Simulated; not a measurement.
One change: `C[Se][SiH2]S` becomes `C[Se][SiH2][Se]C`.

PBE0-D4/def2-TZVP geometries, multiplicity 1. Each molecule was computed in one conformer, which needn't be the lowest.

Scalar relativity is left out up to krypton.

| property | `C[Se][SiH2]S` |
| --- | --- |
| HOMO–LUMO gap (PBE/def2-TZVPP) / eV | 4.45 |
| HOMO–LUMO gap (ωB97M-V/def2-TZVPP) / eV | 10.41 |
| HOMO–LUMO gap (B3LYP/def2-TZVPP) / eV | 5.99 |
| LUMO energy (PBE0/def2-TZVPP) / eV | -0.30 |
| HOMO energy (B3LYP/def2-TZVPP) / eV | -6.51 |
| HOMO energy (PBE0/def2-TZVPP) / eV | -6.74 |

(1) What does the change do to each property? (An estimate is asked.)

Answers

(1) The program gave:
```
                               property  `C[Se][SiH2][Se]C`  shift
    HOMO–LUMO gap (PBE/def2-TZVPP) / eV                4.40  -0.05
HOMO–LUMO gap (ωB97M-V/def2-TZVPP) / eV               10.24  -0.17
  HOMO–LUMO gap (B3LYP/def2-TZVPP) / eV                5.93  -0.06
     LUMO energy (PBE0/def2-TZVPP) / eV               -0.24   0.06
    HOMO energy (B3LYP/def2-TZVPP) / eV               -6.38   0.13
     HOMO energy (PBE0/def2-TZVPP) / eV               -6.60   0.14
```

With PBE0 the HOMO rises by 0.14 eV and the LUMO rises by 0.06 eV, so the gap narrows by about 0.08 eV. PBE moves the HOMO by 0.13 eV and ωB97M-V by 0.13 eV.

B3LYP here is the variant with VWN-RPA as its local correlation; programs differ in this.

Spin–orbit coupling is left out; it splits and shifts lone-pair levels of the heavy atoms by tenths of an eV.

Positive LUMOs are unbound, so they and the gaps depend on the basis.

Wall-clock times of runs on species here (10 to 13 atoms): PBE0-D4/def2-TZVPP single point (2 runs), 3.9 to 4.3 s each on 2 to 4 threads, plus one NVIDIA H100 GPU for one of the runs; PBE0-D4/def2-TZVP relaxation (2 runs), 47 to 50 s each on 2 to 4 threads, plus one NVIDIA H100 GPU for one of the runs. They ran on AMD EPYC 7R13 or Arm Neoverse V1. The hosts and some GPUs were shared, and the program was a development build.
